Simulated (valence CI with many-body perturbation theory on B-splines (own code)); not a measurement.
# Mt⁷⁶⁺: electric-dipole lines

Computed by valence CI with perturbative core correlation (CI+MBPT): five valence electrons over a frozen Dirac-Fock core [Ar] 3d10, radial functions for each j: 11 s, 11 p, 10 d, 8 f, 5 g, 2 h, with the one-electron correlation potential Σ1 (screened to all orders), the two-electron term Σ2, the three-electron term Σ3, Breit, model QED; selected single and double excitations, second order for the rest, scaled by the run's own slope (own B-spline code, finite nucleus).

The last digits are not significant, and no measured levels were compared; by estimate large intervals hold to a few tenths of a per cent, small ones and those within an open d or f shell to about a per cent. Among the levels kept, up to 2200 cm⁻¹ of a level comes from second order outside the variational space, and about a tenth of that is noise between levels of different J, which matters for small intervals.

Lines 201 to 250 of 600 in falling wavelength, among levels below 156.09 Ry, chosen from the strongest by gf and those to the six lowest levels. Wavelengths and rates use the calculated energies. Electric multipoles are in the length gauge with retardation, E1 and E2 with the static RPA response of the core. Weak lines are less certain than strong ones. Lines between different terms over intervals too small for the method are left out, as are lines whose strength nearly cancels.

Levels are named by their leading jj configuration (3d3/2^4 stands for four electrons in 3d with j = 3/2), which in mixed levels can hold well under half, so a name can repeat and another be missing. Letters in brackets count levels of one name in rising energy.

```csv
λ vac (nm),Upper,Lower,A (s⁻¹),S (a.u.) with core polarisation,S without
3.303,(4s 4p1/2^2 4p3/2 4f7/2) J=9/2 [b],(4s 4p1/2^2 4p3/2 4d5/2) J=7/2 [a],1.78e+11,3.17e-02,3.28e-02
3.290,(4s 4p1/2^2 4p3/2 4f7/2) J=9/2 [a],(4s 4p1/2^2 4p3/2 4d5/2) J=9/2,1.91e+11,3.36e-02,3.48e-02
3.266,(4s^2 4p1/2 4p3/2 4f7/2) J=3/2,(4s^2 4p1/2 4p3/2 4d5/2) J=3/2 [a],2.39e+11,1.64e-02,1.70e-02
3.266,(4s^2 4p1/2 4p3/2 4f7/2) J=7/2 [b],(4s^2 4p1/2 4p3/2 4d5/2) J=7/2 [a],8.25e+10,1.13e-02,1.18e-02
2.995,(4s^2 4p1/2 4d5/2 4f5/2) J=9/2 [b],(4s^2 4p1/2 4p3/2 4f7/2) J=7/2 [a],1.89e+11,2.51e-02,2.61e-02
2.927,(4s^2 4p1/2 4p3/2 4d5/2) J=7/2 [a],(4s^2 4p1/2 4p3/2^2) J=5/2,3.89e+09,3.86e-04,4.00e-04
2.907,(4s 4p1/2^2 4d5/2^2) J=5/2,(4s 4p1/2^2 4p3/2 4d5/2) J=3/2 [b],7.06e+11,5.14e-02,5.33e-02
2.902,(4s 4p1/2^2 4d3/2 4d5/2) J=7/2 [b],(4s 4p1/2^2 4p3/2 4d3/2) J=5/2 [b],3.51e+11,3.39e-02,3.52e-02
2.891,(4s 4p1/2^2 4p3/2 4d5/2) J=3/2 [a],(4s 4p1/2^2 4p3/2^2) J=3/2,7.40e+11,3.53e-02,3.66e-02
2.887,(4s^2 4p1/2 4d5/2 4f5/2) J=9/2 [a],(4s^2 4p1/2 4p3/2 4f5/2) J=9/2,1.30e+11,1.54e-02,1.60e-02
2.882,(4s^2 4p1/2 4d5/2 4f5/2) J=7/2 [a],(4s^2 4p1/2 4p3/2 4f5/2) J=9/2,1.05e+11,9.90e-03,1.03e-02
2.877,(4s^2 4p1/2 4d5/2 4f7/2) J=11/2 [a],(4s^2 4p1/2 4p3/2 4f7/2) J=9/2 [b],1.48e+11,2.09e-02,2.18e-02
2.874,(4s 4p1/2^2 4d5/2^2) J=9/2,(4s 4p1/2^2 4p3/2 4d5/2) J=7/2 [b],9.56e+11,1.12e-01,1.16e-01
2.874,(4s 4p1/2^2 4d3/2 4d5/2) J=5/2 [b],(4s 4p1/2^2 4p3/2 4d3/2) J=5/2 [b],4.07e+11,2.86e-02,2.97e-02
2.865,(4s^2 4p1/2 4d3/2 4f5/2) J=3/2 [a],(4s^2 4p1/2 4d3/2^2) J=3/2,3.93e+11,1.83e-02,1.89e-02
2.861,(4s 4p1/2^2 4d5/2^2) J=7/2,(4s 4p1/2^2 4p3/2 4d5/2) J=5/2 [b],2.64e+12,2.44e-01,2.53e-01
2.858,(4s^2 4p1/2 4d5/2^2) J=3/2,(4s^2 4p1/2 4p3/2 4d5/2) J=1/2,1.10e+12,5.08e-02,5.28e-02
2.858,(4s 4p1/2^2 4d5/2^2) J=3/2,(4s 4p1/2^2 4p3/2 4d5/2) J=5/2 [b],4.74e+11,2.18e-02,2.27e-02
2.858,(4s^2 4p3/2^2 4d5/2) J=1/2,(4s^2 4p3/2^3) J=3/2,8.45e+11,1.95e-02,2.02e-02
2.850,(4s 4p1/2^2 4d3/2 4d5/2) J=7/2 [a],(4s 4p1/2^2 4p3/2 4d3/2) J=7/2,2.74e+11,2.51e-02,2.60e-02
2.848,(4s^2 4p1/2 4d3/2 4d5/2) J=7/2 [a],(4s^2 4p1/2 4p3/2 4d3/2) J=7/2,4.58e+11,4.18e-02,4.34e-02
2.848,(4s^2 4p1/2 4d5/2 4f7/2) J=7/2 [a],(4s^2 4p1/2 4p3/2 4f7/2) J=7/2 [b],2.82e+11,2.57e-02,2.66e-02
2.847,(4s^2 4p1/2 4d5/2 4f7/2) J=3/2 [a],(4s^2 4p1/2 4p3/2 4f7/2) J=3/2,1.20e+12,5.45e-02,5.66e-02
2.847,(4s^2 4p1/2 4d5/2^2) J=7/2,(4s^2 4p1/2 4p3/2 4d5/2) J=7/2 [b],1.63e+11,1.48e-02,1.54e-02
2.845,(4s^2 4p1/2 4d5/2 4f5/2) J=9/2 [b],(4s^2 4p1/2 4d3/2 4d5/2) J=7/2 [b],2.74e+12,3.12e-01,3.24e-01
2.842,(4s^2 4p1/2 4p3/2 4d5/2) J=3/2 [a],(4s^2 4p1/2 4p3/2^2) J=5/2,1.36e+11,6.15e-03,6.39e-03
2.838,(4s^2 4p1/2 4d5/2 4f7/2) J=9/2 [a],(4s^2 4p1/2 4p3/2 4f7/2) J=9/2 [b],1.02e+12,1.15e-01,1.20e-01
2.835,(4s^2 4p1/2 4d5/2^2) J=5/2,(4s^2 4p1/2 4p3/2 4d5/2) J=3/2 [b],1.20e+12,8.13e-02,8.44e-02
2.833,(4s^2 4p1/2 4d5/2 4f7/2) J=13/2,(4s^2 4p1/2 4p3/2 4f7/2) J=11/2,1.69e+12,2.65e-01,2.75e-01
2.831,(4s^2 4p1/2 4d5/2 4f5/2) J=7/2 [b],(4s^2 4p1/2 4d3/2 4d5/2) J=5/2 [b],1.90e+12,1.70e-01,1.76e-01
2.831,(4s^2 4p1/2 4d3/2 4f7/2) J=7/2 [b],(4s 4p1/2^2 4p3/2 4d5/2) J=5/2 [b],2.19e+11,1.96e-02,2.03e-02
2.830,(4s 4p1/2^2 4d5/2^2) J=3/2,(4s 4p1/2^2 4p3/2 4d5/2) J=3/2 [b],7.96e+11,3.56e-02,3.70e-02
2.829,(4s^2 4p1/2 4d5/2 4f7/2) J=9/2 [a],(4s^2 4p1/2 4p3/2 4f7/2) J=7/2 [b],4.72e+11,5.27e-02,5.47e-02
2.828,(4s^2 4p1/2 4d5/2^2) J=9/2,(4s^2 4p1/2 4p3/2 4d5/2) J=7/2 [b],3.12e+12,3.48e-01,3.61e-01
2.827,(4s^2 4p1/2 4d5/2 4f7/2) J=5/2 [a],(4s^2 4p1/2 4p3/2 4f7/2) J=5/2 [b],1.21e+12,8.10e-02,8.41e-02
2.826,(4s^2 4p1/2 4d5/2 4f7/2) J=9/2 [a],(4s^2 4p1/2 4p3/2 4f7/2) J=11/2,9.85e+10,1.10e-02,1.14e-02
2.825,(4s 4p1/2^2 4d3/2 4d5/2) J=5/2 [b],(4s 4p1/2^2 4p3/2 4d3/2) J=3/2 [b],5.07e+11,3.39e-02,3.51e-02
2.825,(4s^2 4p1/2 4d3/2 4d5/2) J=9/2,(4s^2 4p1/2 4p3/2 4d3/2) J=7/2,3.73e+11,4.15e-02,4.30e-02
2.824,(4s^2 4p1/2 4d5/2^2) J=7/2,(4s^2 4p1/2 4p3/2 4d5/2) J=5/2 [b],3.39e+12,3.02e-01,3.14e-01
2.822,(4s^2 4p1/2 4d5/2 4f7/2) J=7/2 [a],(4s^2 4p1/2 4p3/2 4f7/2) J=5/2 [a],8.32e+11,7.39e-02,7.67e-02
2.821,(4s^2 4p1/2 4p3/2 4d5/2) J=5/2 [a],(4s^2 4p1/2 4p3/2^2) J=5/2,8.95e+11,5.95e-02,6.17e-02
2.819,(4s^2 4p1/2 4d5/2 4f7/2) J=11/2 [a],(4s^2 4p1/2 4p3/2 4f7/2) J=9/2 [a],1.79e+12,2.38e-01,2.47e-01
2.818,(4s^2 4p1/2 4d5/2 4f5/2) J=5/2 [b],(4s^2 4p1/2 4d3/2 4d5/2) J=3/2 [b],1.05e+12,6.98e-02,7.25e-02
2.817,(4s 4p1/2^2 4d5/2^2) J=5/2,(4s 4p1/2^2 4p3/2 4d5/2) J=7/2 [b],1.64e+11,1.08e-02,1.13e-02
2.816,(4s^2 4p1/2 4d5/2 4f7/2) J=7/2 [a],(4s^2 4p1/2 4p3/2 4f7/2) J=7/2 [a],8.14e+11,7.18e-02,7.46e-02
2.815,(4s^2 4p1/2 4p3/2 4f5/2) J=5/2 [b],(4s^2 4p1/2 4p3/2 4d3/2) J=5/2 [b],4.36e+11,2.88e-02,2.99e-02
2.814,(4s 4p1/2^2 4d3/2 4d5/2) J=9/2,(4s 4p1/2^2 4p3/2 4d3/2) J=7/2,2.42e+11,2.66e-02,2.76e-02
2.814,(4s^2 4p1/2 4d5/2 4f5/2) J=11/2,(4s^2 4p1/2 4p3/2 4f5/2) J=9/2,2.87e+12,3.79e-01,3.94e-01
2.814,(4s 4p1/2^2 4d3/2 4d5/2) J=3/2 [b],(4s 4p1/2^2 4p3/2 4d3/2) J=3/2 [b],4.26e+11,1.87e-02,1.94e-02
2.810,(4s 4p1/2^2 4d3/2 4d5/2) J=1/2,(4s 4p1/2^2 4p3/2 4d3/2) J=1/2 [b],1.27e+12,2.78e-02,2.88e-02
```

Time and hardware: the run behind this took 8.8 min of wall time on one thread of Arm Neoverse N1. The host was shared with other jobs, which can slow a run.
